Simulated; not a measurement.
Species: Lr2+. Configuration: [Hg] 5f14 6p5.75 7s1.25 (fractional occupations, a model configuration).

Method: scalar-relativistic Kohn-Sham, r2SCAN, spin-unpolarised, spherical densities, finite nucleus; meta-GGA in the generalised Kohn-Sham scheme; Fermi nuclear charge, rms radius 5.95 fm (estimated from 0.836 A^(1/3) + 0.57 fm); computed with a radial shooting solver on a logarithmic mesh with Libxc functionals.

Energy parts (hartree):
part                       energy
total                 -37495.6156
kinetic                46614.1269
electron-nucleus      -97181.8180
Hartree                13653.5961
exchange-correlation    -581.5206

Orbitals (lengths in bohr, moments of r in powers of bohr; <r^-3> diverges for s and p1/2; r(90%) holds 90 % of the orbital's charge):
[
 {"orbital": "1s", "occ.": "2", "eigenvalue (hartree)": "-5656.677", "<1/r>": "153.0", "<r^4>": "1.045e-07", "<r^-3>": "-", "r(90%)": "0.0215"},
 {"orbital": "2s", "occ.": "2", "eigenvalue (hartree)": "-1108.848", "<1/r>": "36.17", "<r^4>": "0.00001344", "<r^-3>": "-", "r(90%)": "0.0753"},
 {"orbital": "2p", "occ.": "6", "eigenvalue (hartree)": "-878.2819", "<1/r>": "27.99", "<r^4>": "0.00001405", "<r^-3>": "78170", "r(90%)": "0.0761"},
 {"orbital": "3s", "occ.": "2", "eigenvalue (hartree)": "-290.8024", "<1/r>": "13.15", "<r^4>": "0.0004727", "<r^-3>": "-", "r(90%)": "0.183"},
 {"orbital": "3p", "occ.": "6", "eigenvalue (hartree)": "-228.2172", "<1/r>": "10.91", "<r^4>": "0.0006260", "<r^-3>": "19880", "r(90%)": "0.196"},
 {"orbital": "3d", "occ.": "10", "eigenvalue (hartree)": "-183.1030", "<1/r>": "9.950", "<r^4>": "0.0004942", "<r^-3>": "1955", "r(90%)": "0.186"},
 {"orbital": "4s", "occ.": "2", "eigenvalue (hartree)": "-79.56202", "<1/r>": "5.761", "<r^4>": "0.009037", "<r^-3>": "-", "r(90%)": "0.379"},
 {"orbital": "4p", "occ.": "6", "eigenvalue (hartree)": "-59.17544", "<1/r>": "4.896", "<r^4>": "0.01344", "<r^-3>": "5549", "r(90%)": "0.420"},
 {"orbital": "4d", "occ.": "10", "eigenvalue (hartree)": "-41.89389", "<1/r>": "4.405", "<r^4>": "0.01648", "<r^-3>": "508.6", "r(90%)": "0.443"},
 {"orbital": "4f", "occ.": "14", "eigenvalue (hartree)": "-24.78604", "<1/r>": "4.059", "<r^4>": "0.01624", "<r^-3>": "117.8", "r(90%)": "0.443"},
 {"orbital": "5s", "occ.": "2", "eigenvalue (hartree)": "-19.14404", "<1/r>": "2.668", "<r^4>": "0.1449", "<r^-3>": "-", "r(90%)": "0.756"},
 {"orbital": "5p", "occ.": "6", "eigenvalue (hartree)": "-12.59477", "<1/r>": "2.251", "<r^4>": "0.2497", "<r^-3>": "1446", "r(90%)": "0.867"},
 {"orbital": "5d", "occ.": "10", "eigenvalue (hartree)": "-6.58129", "<1/r>": "1.899", "<r^4>": "0.4712", "<r^-3>": "113.0", "r(90%)": "1.02"},
 {"orbital": "5f", "occ.": "14", "eigenvalue (hartree)": "-1.09657", "<1/r>": "1.355", "<r^4>": "2.778", "<r^-3>": "14.90", "r(90%)": "1.55"},
 {"orbital": "6s", "occ.": "2", "eigenvalue (hartree)": "-3.30543", "<1/r>": "1.137", "<r^4>": "3.416", "<r^-3>": "-", "r(90%)": "1.67"},
 {"orbital": "6p", "occ.": "5.75", "eigenvalue (hartree)": "-1.77021", "<1/r>": "0.8699", "<r^4>": "9.290", "<r^-3>": "222.7", "r(90%)": "2.15"},
 {"orbital": "7s", "occ.": "1.25", "eigenvalue (hartree)": "-0.67983", "<1/r>": "0.4188", "<r^4>": "143.2", "<r^-3>": "-", "r(90%)": "4.27"}
]

The highest occupied level is 7s at -18.499 eV. Summed over all electrons, <r^2> = 58.37 bohr^2, which gives a Langevin (diamagnetic) susceptibility term of -46.2 x 10^-6 cm^3/mol. The electron density at the nucleus is 1.781e+07 e/bohr^3 (large components only). The density falls to 0.001 e/bohr^3 at r = 4.15 bohr.

Run time: the run behind this took 0.19 s on one thread (processor not recorded).
